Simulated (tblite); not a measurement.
C4H2N3 (doublet state).
SMILES: `[c]1[nH]c(C#N)nc1`

Calculated harmonic vibrations of the isolated species, GFN2-xTB (tblite), most abundant isotopes, no scaling. The method is semi-empirical: single wavenumbers can be off by several per cent or more. Open shells enter through the occupations alone, without spin polarisation, and single modes of such species can be off by tens of per cent.

Harmonic wavenumbers (cm⁻¹): 157.6, 159.1, 468.7, 534.8, 540.2, 579.4, 635.1, 657.1, 803.8, 848.5, 960.1, 1080.1, 1111.5, 1245.3, 1322.7, 1349.5, 1403.5, 1487.2, 2365.0, 3209.2, 3469.4.

A = 9868, B = 2143, C = 1761 MHz; mass 92.025 u (most abundant isotopes); point group Cs, symmetry number 1; spin multiplicity 2.

What is the zero-point energy?

Half the sum of the wavenumbers: 12194 cm⁻¹ = 34.86 kcal/mol.

Give the ideal-gas entropy at 350 K and 1 bar in the rigid-rotor, harmonic-oscillator model (classical rotation).

Translation 40.29, rotation 27.04, vibration 11.32, spin (R ln 2) 1.38: S = 80.0 cal/(mol K).

And Cp and H(350 K) − H(0)?

Cp = 23.86 cal/(mol K), of which vibrations give 15.92 (their classical limit is 21 R = 41.7); H(350 K) − H(0) = 5.19 kcal/mol without the zero-point energy, 2.41 from vibrations.

How do the functions run with temperature in this model?

```csv
T (K),S (cal/(mol K)),Cp (cal/(mol K)),H − H(0) (kcal/mol),G − H(0) (kcal/mol),ln q(vib)
50,53.5,8.8,0.41,-2.27,0.02
100,60.3,10.9,0.90,-5.12,0.22
298.15,76.4,21.2,4.02,-18.76,1.74
373.15,81.6,25.0,5.75,-24.69,2.47
500,89.7,30.2,9.27,-35.56,3.79
750,103.3,36.7,17.72,-59.74,6.46
1000,114.4,40.5,27.41,-86.99,9.00
```

q(vib) and H(0) count from the zero-point level.

Which modes carry the vibrational entropy at 350 K?

157.6 cm⁻¹: 2.88; 159.1 cm⁻¹: 2.87; 468.7 cm⁻¹: 0.97; 534.8 cm⁻¹: 0.78; 540.2 cm⁻¹: 0.77; 579.4 cm⁻¹: 0.67 cal/(mol K); the other 15 give 2.39 together.

What must be added to the electronic energy to get the Gibbs energy at 350 K and 1 bar?

ZPE + [H(350 K) − H(0)] − T·S = 34.86 + 5.19 − 28.01 = 12.04 kcal/mol.

Hindered rotation and anharmonicity are outside this model.

Timing: the GFN2-xTB harmonic vibrations run behind this (9 atoms in its input) took 0.17 s of wall time on one thread of Arm Neoverse V1. The host was shared, so the time is rough.
